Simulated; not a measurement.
Si II, configuration [He] 2s2 2p5 3s2 3p1 4s1 (not the ground configuration). Calculated with a radial shooting solver on a logarithmic mesh with Libxc functionals: scalar-relativistic Kohn-Sham, LDA (Slater exchange, Perdew-Wang correlation), spin-polarised, spherical densities, point nucleus; open shells are filled with parallel spins first.

Local quantities along the radius. ELF = 1/(1 + alpha^2) is the electron localisation function; alpha = (tau - tau_W)/tau_unif compares the Pauli kinetic energy density with that of the uniform gas (summed over spins). tau is taken from the large components.

r (bohr)	ELF	alpha
0.00696	1.000	0.008810
0.009136	1.000	0.009518
0.0119	1.000	0.01054
0.01549	1.000	0.01206
0.02017	1.000	0.01443
0.02648	1.000	0.01840
0.03448	0.999	0.02512
0.04489	0.999	0.03775
0.05892	0.996	0.06535
0.07673	0.983	0.1300
0.09991	0.915	0.3057
0.1311	0.595	0.8259
0.1708	0.239	1.784
0.2223	0.229	1.834
0.2895	0.529	0.9435
0.38	0.801	0.4988
0.4948	0.861	0.4016
0.6444	0.774	0.5408
0.8458	0.285	1.583
1.101	0.093	3.120
1.434	0.511	0.9788
1.882	0.824	0.4622
2.451	0.405	1.212
3.192	0.098	3.033
4.156	0.503	0.9935
5.455	0.976	0.1574
7.103	0.999	0.03749
9.249	1.000	0.01405
12.14	1.000	0.007540

On this mesh the ELF has minima near r = 0.20, 1.1, 3.2 bohr, which separate the shells, and maxima near 0.49 (0.86), 1.9 (0.82).

Cost: the calculation behind this needed 0.11 s of wall time on one thread (processor not recorded).
